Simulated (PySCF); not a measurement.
**ECD: `C=C(C)/C(C)=C/OC`, C$_{7}$H$_{12}$O**

Molfile (atoms numbered from 1):
```
C7H12O
     RDKit          3D

 20 19  0  0  0  0  0  0  0  0999 V2000
   -2.9717   -0.1484   -0.7264 C   0  0  0  0  0  0  0  0  0  0  0  0
   -1.8068    0.4182   -0.3582 C   0  0  0  0  0  0  0  0  0  0  0  0
   -1.7587    1.8895   -0.0464 C   0  0  0  0  0  0  0  0  0  0  0  0
   -0.5708   -0.3705   -0.2538 C   0  0  0  0  0  0  0  0  0  0  0  0
   -0.5990   -1.8405   -0.5464 C   0  0  0  0  0  0  0  0  0  0  0  0
    0.5878    0.2248    0.1011 C   0  0  0  0  0  0  0  0  0  0  0  0
    1.7469   -0.4524    0.2099 O   0  0  0  0  0  0  0  0  0  0  0  0
    2.8699    0.3010    0.5746 C   0  0  0  0  0  0  0  0  0  0  0  0
   -3.0562   -1.2101   -0.9645 H   0  0  0  0  0  0  0  0  0  0  0  0
   -3.8845    0.4478   -0.8000 H   0  0  0  0  0  0  0  0  0  0  0  0
   -1.0671    2.4230   -0.7188 H   0  0  0  0  0  0  0  0  0  0  0  0
   -2.7521    2.3443   -0.1569 H   0  0  0  0  0  0  0  0  0  0  0  0
   -1.4153    2.0733    0.9846 H   0  0  0  0  0  0  0  0  0  0  0  0
    0.3923   -2.2859   -0.3988 H   0  0  0  0  0  0  0  0  0  0  0  0
   -1.3144   -2.3626    0.1094 H   0  0  0  0  0  0  0  0  0  0  0  0
   -0.9127   -2.0338   -1.5853 H   0  0  0  0  0  0  0  0  0  0  0  0
    0.6480    1.2957    0.3218 H   0  0  0  0  0  0  0  0  0  0  0  0
    3.7212   -0.3893    0.6334 H   0  0  0  0  0  0  0  0  0  0  0  0
    3.0994    1.0817   -0.1729 H   0  0  0  0  0  0  0  0  0  0  0  0
    2.7374    0.7825    1.5603 H   0  0  0  0  0  0  0  0  0  0  0  0
  1  2  2  0
  2  3  1  0
  2  4  1  0
  4  5  1  0
  4  6  2  0
  6  7  1  0
  7  8  1  0
  1  9  1  0
  1 10  1  0
  3 11  1  0
  3 12  1  0
  3 13  1  0
  5 14  1  0
  5 15  1  0
  5 16  1  0
  6 17  1  0
  8 18  1  0
  8 19  1  0
  8 20  1  0
M  END
```

Theory: TDDFT CAM-B3LYP/aug-cc-pVDZ circular dichroism and optical rotation, one conformer, gas phase in PySCF 2.14.0. Geometry: PBE0-D3(BJ)/def2-SVP.

No stereocentre is labelled: unless the shape is locked (an allene, a helicene, a hindered biaryl), the mirror image is equally populated and a measured rotation or CD is zero.

Question: List the lowest 12 singlet excitations with oscillator and rotatory strengths.

Answer: Rotatory strengths R in 10⁻⁴⁰ esu² cm², velocity form and length form (origin at the centre of mass); f in length form.
```
state  E (eV)  λ (nm)       f  R (velocity)  R (length)                                 main
    1    5.02     247   0.044         -30.0       -30.5                       HOMO→LUMO 0.72
    2    5.04     246   0.507         +32.6       +33.1                     HOMO→LUMO+1 0.89
    3    5.58     222   0.030          +1.1        +1.1   HOMO→LUMO+2 0.54, HOMO→LUMO+3 0.28
    4    5.67     219  0.0005          -0.1        -0.1   HOMO→LUMO+3 0.60, HOMO→LUMO+2 0.28
    5    6.09     204   0.007          -1.2        -1.2                     HOMO→LUMO+4 0.75
    6    6.13     202   0.098          +1.6        +1.6   HOMO→LUMO+6 0.77, HOMO→LUMO+7 0.10
    7    6.22     199  0.0004          +1.1        +1.1   HOMO→LUMO+5 0.70, HOMO→LUMO+8 0.13
    8    6.46     192   0.002          -1.4        -1.3  HOMO→LUMO+11 0.50, HOMO→LUMO+8 0.24
    9    6.52     190   0.009          +1.0        +1.1   HOMO→LUMO+7 0.72, HOMO→LUMO+6 0.12
   10    6.62     187   0.002          +0.9        +1.0  HOMO→LUMO+8 0.30, HOMO→LUMO+11 0.21
   11    6.68     186   0.011          -2.2        -2.3   HOMO→LUMO+9 0.66, HOMO→LUMO+7 0.12
   12    6.78     183   0.049          -0.3        -0.3                   HOMO−1→LUMO+1 0.76
```

Among the states computed, the strongest CD band (largest |R|) is state 2. The largest dissymmetry factor in size, g = 4R/(D+G), with D and G the electric and magnetic dipole strengths, is +0.033 for state 7 (velocity form, f = 0.0003), among bands with |R| over 0.5. The mirror image has the same energies and oscillator strengths and all R with the opposite sign.

The PySCF run behind this (20 atoms in its input) took 2.6 min on one thread of Arm Neoverse V1, with a peak memory of 1.3 GiB. The host was shared with other jobs.
